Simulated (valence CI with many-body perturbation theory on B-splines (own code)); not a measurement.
# Pa X in brief

Level of theory: configuration interaction combined with many-body perturbation theory (CI+MBPT): four valence electrons over a frozen Dirac-Fock core [Xe] 4f14 5d10, a basis of 8 s, 8 p, 9 d, 9 f, 6 g, 3 h, 2 i functions for each j, with the one-electron correlation potential Σ1, the two-electron term Σ2, the three-electron term Σ3, Breit, model QED; selected CI, second order for the rest, scaled by the run's own slope (own B-spline code, finite nucleus).

No measured levels were compared; by estimate levels hold to about 250 cm⁻¹ or 0.2 % of their energy and the worst to 1 %, as in measured heavy ions of charge 2 to 7; those with d or f electrons hold less well. Core correlation moves these levels by up to 18000 cm⁻¹, and in measured spectra 5 to 20 % of such shifts remained as error; rates that hang on mixing are uncertain with them.

Levels are named by their leading jj configuration (3d3/2^4 stands for four electrons in 3d with j = 3/2), which in mixed levels can hold well under half, so a name can repeat and another be missing.

Rates and lifetimes use the calculated energies. Strong lines usually hold to 10 to 20 %, long lifetimes can be off by a factor of two.

**Question.** What is the ground level?

**Answer.** (6s^2 6p1/2^2) J=0, composition 72 % 6s²6p² ³P + 26 % 6s²6p² ¹S.

**Question.** Where does the other parity begin?

**Answer.** At (6s 6p1/2^2 6p3/2) J=2, 243050 cm⁻¹.

**Question.** How well does LS coupling describe the low levels?

**Answer.** Among the lowest 20 levels the leading LS term, summed over configurations, holds 62 % on average. For single configurations the figures are 60 % in LS and 89 % in jj coupling. Terms mix most in the J = 3 level at 253480 cm⁻¹, where the leading one holds 37 %.

**Question.** Among levels below 427840 cm⁻¹, which E1 lines absorb most strongly from the ground level?

**Answer.** to (6s^2 6p1/2 6d3/2) J=1 at 29.60 nm, f = 2.79; to (6s 6p1/2^2 6p3/2) J=1 at 37.49 nm, f = 0.689; to (6s 6p1/2 6p3/2^2) J=1 at 27.73 nm, f = 0.104.

**Question.** Name the longest-lived excited levels whose lifetime is computed, and their main decay.

**Answer.** (5f7/2 6s^2 6p1/2) J=3 at 171660 cm⁻¹ lives 2.31 ms, mostly by E2 to (6s^2 6p1/2 6p3/2) J=1; (6s^2 6p1/2 6p3/2) J=2 at 93003 cm⁻¹ lives 1.65 ms, mostly by E2 to (6s^2 6p1/2^2) J=0; (5f7/2^2 6s^2) J=6 at 345310 cm⁻¹ lives 294 μs, mostly by E2 to (5f7/2 6s^2 6p1/2) J=4. The lifetime of (5f5/2 6s^2 6p1/2) J=3 is too uncertain to give, and may be longer. The lifetime of (5f7/2 6s^2 6p1/2) J=4 is too uncertain to give, and may be longer.

Time and hardware: the run behind this needed 7.7 min on one thread of Intel Xeon at 2.3 GHz. The host was shared, so the time is rough.
